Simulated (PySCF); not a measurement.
# The 1-electron isoelectronic series, non-relativistic

Calculated with PySCF 2.14 from differences of total energies of unrestricted determinants, without spin-orbit coupling. Each ion has its own even-tempered basis scaled to its charge (17s7p4d3f3g2h for the first); frozen: nothing. Ionisation energies in eV.

| ion | configuration | UHF | NIST (with spin-orbit, Breit and QED) |
| --- | --- | --- | --- |
| W⁷³⁺ | 1s1 (2S) | 74504.8 | 80755.91 ± 0.14 (t) |
| Ir⁷⁶⁺ | 1s1 (2S) | 80668.1 | 88113.6 ± 1.4 (t) |
| Sg¹⁰⁵⁺ | 1s1 (2S) | 152873.5 | 185835 ± 11 (t) |
| Bh¹⁰⁶⁺ | 1s1 (2S) | 155771.5 | 190329 ± 12 (t) |

Each ion has its own basis, which adds noise of up to about 0.1 % along the series.

NIST values marked (s) are semi-empirical, (t) theoretical. Open shells are high-spin determinants of the terms that Hund's rules give.

All relativistic terms are absent from the calculated values; where these lie close to NIST, scalar and spin-orbit shifts of opposite sign can cancel.
